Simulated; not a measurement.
Calculated with an electronic-structure code (gas phase, PBE0-D4/def2-TZVP geometries, no zero-point term in ΔE). CCSD(T)/CBS is the MP2 limit (def2-TZVPP, def2-QZVPP) plus CCSD(T) − MP2 in def2-TZVPP, frozen cores. DFT in def2-TZVPP. Elements past krypton have def2 core potentials. For Sn outer-core shells are correlated without core-valence functions, which leaves a few kJ/mol of doubt a bond. Each species was taken in one conformer, which may not be the lowest.

Reaction (substitution at a C–C bond): `CC#CC[SiH3]` + `[OH][Sn]([OH])([F])[Cl]` → `C[O][Sn]([OH])([F])[Cl]` + `C#CC[SiH3]`

```csv
level,ΔE (eV)
ωB97X-V,0.78
ωB97M-V,0.81
r2SCAN,0.84
PBE0,0.88
HF/def2-TZVPP,0.75
CCSD/def2-TZVPP,0.78
HF/def2-QZVPP,0.75
MP2/def2-QZVPP,0.86
```

Q: What does CCSD(T)/CBS give? (Estimate.)

A: The calculation gave: +0.79 eV. The listed levels differ from it by -0.01, 0.02, 0.05, 0.09, -0.04, -0.01, -0.04, 0.07 eV.

Largest T1 diagnostic among the species: 0.014.

CCSD(T)/CBS has its own doubt, a few kJ/mol and more with outer-core shells, so smaller differences from it don't rank the levels.

Wall times of runs on species here: PBE0-D4/def2-TZVP vibrational analysis (3 runs), 88 s to 3.1 min each. They ran on 2 to 4 threads of various AMD EPYC and Arm Neoverse processors. Shared hosts; development build.
